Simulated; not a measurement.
Bonds to the group Y in Y-SnCl3. Gas-phase values, no solvent. Each species was relaxed from one start; no search for lower structures was made at this level. In the def2 sets, heavy atoms carry core potentials. Strings in code marks are SMILES.

These are CAM-B3LYP-D3(BJ)/def2-TZVP // PBE0-D3(BJ)/def2-SVP values and carry that method's errors.

```
species                                                                                          dipole moment (D)  LUMO (eV)
-----------------------------------------------------------------------------------------------  -----------------  ---------
group removed as a radical (`[Cl][Sn]([Cl])[Cl]`)                                                             2.22          –
Y = methyl (`[CH3][Sn]([Cl])([Cl])[Cl]`)                                                                      3.52        ___
Y = isopropyl (`C[CH](C)[Sn]([Cl])([Cl])[Cl]`)                                                                4.20        ___
Y = n-butyl (`CCC[CH2][Sn]([Cl])([Cl])[Cl]` (C–C–C–C torsion 180°, C–C–C–Sn torsion -180°))                      –      -1.16
Y = tert-butyl (`C[C](C)(C)[Sn]([Cl])([Cl])[Cl]`)                                                             4.40      -1.21
Y = vinyl (`C=[CH][Sn]([Cl])([Cl])[Cl]`)                                                                      3.68      -1.26
Y = allyl (`C=C[CH2][Sn]([Cl])([Cl])[Cl]` (C–C–C–Sn torsion 99°))                                                –      -1.42
Y = benzyl (`[Cl][Sn]([Cl])([Cl])[CH2]c1ccccc1` (Sn–C–C–C torsion 89°))                                          –      -1.39
Y = phenyl (`[Cl][Sn]([Cl])([Cl])[c]1ccccc1`)                                                                 4.47      -1.20
Y = trifluoromethyl (`F[C](F)(F)[Sn]([Cl])([Cl])[Cl]`)                                                         ___      -2.01
Y = 2,2,2-trifluoroethyl (`C(F)([CH2][Sn]([Cl])([Cl])[Cl])(F)F`)                                              2.33        ___
Y = but-3-enyl (`C=CC[CH2][Sn]([Cl])([Cl])[Cl]` (C–C–C–C torsion -116°, C–C–C–Sn torsion 180°))                  –      -1.26
```

Task: Complete the blanks.

Result: 
- Y = methyl (`[CH3][Sn]([Cl])([Cl])[Cl]`), LUMO (eV): -1.24
- Y = isopropyl (`C[CH](C)[Sn]([Cl])([Cl])[Cl]`), LUMO (eV): -1.19
- Y = trifluoromethyl (`F[C](F)(F)[Sn]([Cl])([Cl])[Cl]`), dipole moment (D): 0.48
- Y = 2,2,2-trifluoroethyl (`C(F)([CH2][Sn]([Cl])([Cl])[Cl])(F)F`), LUMO (eV): -1.63
